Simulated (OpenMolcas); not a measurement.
## At²⁺: effect of the IPEA shift

```json
{"Program": "OpenMolcas", "Basis": "ANO-RCC-VQZP [9s8p6d4f3g]", "Scalar Hamiltonian": "DKH2, point nucleus", "Active space": "3 electrons in 9 orbitals (RAS2 6p; RAS3 6d 7s, at most 1 electron)", "State averaging": "2S+1 = 4 odd, 1 root; 2S+1 = 2 odd, 8 roots; 2S+1 = 4 even, 18 roots; 2S+1 = 2 even, 54 roots", "Spin-orbit coupling": "RASSI with atomic mean-field integrals over the reference wave functions, term energies averaged over their components"}
```

Methods on the same reference wave functions:
A. RASSCF
B. MS-RASPT2, IPEA 0 Eh, imaginary shift 0.1 Eh (closed shells correlated: 5d 6s)
C. MS-RASPT2, IPEA 0.25 Eh, imaginary shift 0.1 Eh (closed shells correlated: 5d 6s)

Energies in cm-1 above 6s2 6p3 4S* 3/2.

```csv
Level,A,B,C
6s2 6p3 4S* 3/2 [54 %],0.0,0.0,0.0
6s2 6p3 2D* 3/2 [58 %],20478,19480,19520
6s2 6p3 2D* 5/2,27794,25560,25620
6s2 6p3 2P* 1/2,38715,37120,37040
6s2 6p3 2P* 3/2 [64 %],57296,55810,55770
6s2 6p2 7s 4P 1/2 [57 %],95868,94070,93850
6s2 6p2 7s 2P 1/2 [57 %],116291,113970,114050
6s2 6p2 6d 4F 7/2 [73 %],118535,119200,119260
6s2 6p2 6d 4D 1/2 [64 %],119071,118210,118570
6s2 6p2 6d 4F 9/2 [60 %],125199,124620,124750
6s2 6p2 6d 4P 1/2 [59 %],136011,123170,125120
6s2 6p2 6d 2G 9/2 [60 %],152098,150200,150420
6s2 6p2 6d 2F 7/2(2) [56 %],165645,155140,155650
6s2 6p2 6d 2S 1/2 [56 %],170267,161360,161830
6s2 6p2 6d 2D 5/2(2) [62 %],170656,163340,164190
6s2 6p2 6d 2P 3/2(2) [70 %],170914,161090,161690
6s2 6p2 6d 2D 5/2(3) [58 %],180182,168440,168800
6s2 6p2 6d 2D 3/2(3),181036,170400,170920
```

Between B and C the level of the table that moves most is 6s2 6p2 6d 4P 1/2 [59 %], by 1900 cm-1 (lowest in B, highest in C). Moves below CASPT2's spread within the term are not significant.

From A to B the spin-free energies of the other terms of 6s2 6p3 shown, above 4S*, scale by factors of 0.78 to 0.89.

The lowest spin-free term lies below A's lowest term by 0.533 hartree in B, 0.524 hartree in C.

CASPT2 does not keep the components of a term degenerate, so their means are used; among the terms shown or strongly mixed into the levels shown the widest spread is 1000 cm-1 (6s2 6p2 6d 2G, B). Over all roots computed the reference weight is 0.77 to 0.91 in B, 0.80 to 0.92 in C; the roots of lowest weight are the least certain, and an intruder state may touch them. ANO sets are built for valence states and can reach diffuse excited orbitals poorly, and with the s shell closed the s pⁿ⁺¹ terms that mix with these levels are absent. Spin-orbit splittings of 6p shells tend to come out small when the coupling is added on scalar orbitals. With the s shell closed, the reference lacks s² → p² mixing. The CASPT2 spread within a term exceeds the gap to the next term for 6s2 6p2 6d 4P and 6s2 6p2 6d 4F, so the order of their levels is uncertain, and so are names and mixing where such terms share a J (holds for B). Levels of configurations outside the active space are missing. Levels that lie high or do not pair safely by name in every column are left out.

A share in square brackets marks a mixed level and gives the weight of the term that names it, the lowest over the columns. A number in round brackets counts repeated terms of one configuration in the order of the reference energies. * marks odd parity.

Cost: 3 timed runs behind this took 54 s to 2.8 min of wall time each, on one thread (processor not recorded).
